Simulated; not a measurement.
Reactions of FH4InOSSi, SMILES `[F][In]([SH])[O][SiH3]`.

Computed with an electronic-structure code on PBE0-D4/def2-TZVP structures; ΔE is electronic, products minus reactants. CCSD(T)/CBS adds triple-zeta CCSD(T) − MP2 to the extrapolated MP2 energy (def2 sets, frozen cores). This one scheme is used for every species. Elements past krypton have def2 core potentials. For Br, Cd, Hf, In outer-core shells are correlated without core-valence functions, which leaves a few kJ/mol of doubt a bond. Scalar relativity is left out up to krypton. One conformer a species, not always the lowest.

**Question.** Order these by ΔE at CCSD(T)/CBS, lowest first. (An estimate is asked.)
A. `[F][In]([SH])[O][SiH3]` + HBr → `[SiH3][O][In]([SH])[Br]` + H–F
B. `[F][In]([SH])[O][SiH3]` + `C[O][Hf]([NH2])([OH])[OH]` → `C[O][Hf]([NH2])([OH])[O][SiH3]` + `[OH][In]([F])[SH]`
C. `[F][In]([SH])[O][SiH3]` + CH₄ → `[CH3][In]([F])[O][SiH3]` + H₂S
D. `[F][In]([SH])[O][SiH3]` + H–F → `[F][In]([F])[O][SiH3]` + H₂S
E. `[F][In]([SH])[O][SiH3]` + `CNC` → `C[N](C)[In]([F])[SH]` + `O[SiH3]`
F. `[F][In]([SH])[O][SiH3]` + HCl → `[SiH3][O][In]([SH])[Cl]` + H–F
G. `[F][In]([SH])[O][SiH3]` + `O[SiH3]` → `[SiH3][O][In]([SH])[O][SiH3]` + H–F
H. `[F][In]([SH])[O][SiH3]` + `[OH][Cd][O][SiH3]` → `[SiH3][O][Cd][O][SiH3]` + `[OH][In]([F])[SH]`

**Answer.** A (-0.87 eV), F (-0.65 eV), B (-0.19 eV), H (-0.04 eV), G (+0.04 eV), E (+0.31 eV), D (+0.58 eV), C (+0.96 eV).

Largest T1 diagnostic: 0.017, for `[F][In]([F])[O][SiH3]`.

Wall times of runs on species here (2 to 16 atoms): PBE0-D4/def2-TZVP relaxation (19 runs), 0.6 s to 2.1 min each on 2 to 4 threads, plus one NVIDIA H100 GPU for 8 of the runs; PBE0-D4/def2-TZVP vibrational analysis (14 runs), 1.2 s to 4.4 min each on 2 to 4 threads, plus one NVIDIA H100 GPU for 4 of the runs. They ran on various AMD EPYC and Arm Neoverse processors (where recorded). Some hosts and some GPUs were shared with other jobs. The program was a development build.
